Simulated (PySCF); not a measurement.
Series: strange bonding at carbon and silicon. Isolated molecules, 0 K electronic values unless said otherwise. Each species was relaxed from one start; no search for lower structures was made at this level. The disilyne relaxed to a folded form, in which both silyl groups lean over the central Si–Si bond and partly bridge it, so its row is not for the open, trans-bent chain. Strings in code marks are SMILES. All members: neutral, multiplicity 1. Level: B3LYP-D3(BJ)/def2-SVP (PySCF), beside PBE-D3(BJ)/def2-SVP // B3LYP-D3(BJ)/def2-SVP (PySCF) at the same geometries. B3LYP has the VWN-RPA correlation part, as in Gaussian.  Orbital energies are measured against the vacuum level.

```csv
species,"HOMO, PBE (eV)","HOMO, B3LYP-D3(BJ) (eV)"
[1.1.1]propellane `C1C23CC12C3`,-6.27,-7.18
twistane `C1CC2CC3CCC2CC13`,-6.26,-7.36
pentasila[1.1.1]propellane `[SiH2]1[Si]23[SiH2][Si]12[SiH2]3`,-6.19,withheld
disilyne with silyl groups `[SiH3][Si]#[Si][SiH3]`,-5.27,-5.97
diboryne with two imidazolylidenes `[B-](#[B-]c1[nH]cc[nH+]1)c1[nH]cc[nH+]1`,-2.55,-3.11
```

Fit y = a + b·x, y being the HOMO at the first level, to the 4 complete rows by least squares, with x = the PBE value in eV. Give a, b and the rms residual, and predict the withheld value.

Means of the 4 rows: x̄ = -5.0875, ȳ = -5.905 eV. Σ(x − x̄)² = 9.2453 and Σ(x − x̄)(y − ȳ) = 10.318, so b = 1.116 and a = ȳ − b·x̄ = -0.227 eV. The rms residual is 0.105 eV. At x = -6.19 the line gives -7.14 eV. The run for pentasila[1.1.1]propellane `[SiH2]1[Si]23[SiH2][Si]12[SiH2]3` gave -6.81 eV, so the line is off by 0.33 eV, more than twice the rms residual.

Codes: PySCF.
